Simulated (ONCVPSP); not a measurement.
## Building the ONCV potential for Sn (PBEsol, scalar-relativistic).

- Element: Sn
- Generator: ONCVPSP 4.0.1
- Type: optimised norm-conserving Vanderbilt (ONCV)
- Functional: PBEsol
- Relativity: scalar-relativistic
- Frozen core: [Kr] 4d10
- Valence charge: 4
- Reference configuration: 5s2 5p2
- Partial waves: 5s: rc 1.50 bohr, ncon 4, nbas 9, qcut 5.3 1/bohr, 2 projectors, debl 1.9 Ha; 5p: rc 2.05 bohr, ncon 5, nbas 8, qcut 4 1/bohr, 2 projectors, debl 1 Ha; d scattering state at 0.4 Ha: rc 2.10 bohr, ncon 3, nbas 7, qcut 3.9 1/bohr, 2 projectors, debl 0.7 Ha
- Local potential: polynomial inside 1.10 bohr (lpopt 5, dvloc0 0 Ha)
- Core correction: polynomial model core, fcfact 0.2

All-electron outer shells of the reference configuration (PBEsol, scalar-relativistic, ld1.x):

| shell | level (eV) | outermost node (bohr) | outermost maximum (bohr) |
| --- | --- | --- | --- |
| 4p | -89.56 | 0.41 | 0.79 |
| 4d | -25.79 | 0.39 | 0.88 |
| 5s | -10.59 | 0.98 | 2.01 |
| 5p | -3.71 | 1.09 | 2.55 |

Question: Does the generator finish with these settings?

Answer: No. ONCVPSP 4.0.1 stopped with "optimize: ERROR ps0norm > uunorm, code will stop": the continuity conditions at rc already need more norm inside rc than the all-electron wave has, so norm conservation cannot be met. It happened in the s channel.

The ONCVPSP run behind this lasted 0.38 s of wall time on one thread (processor not recorded).
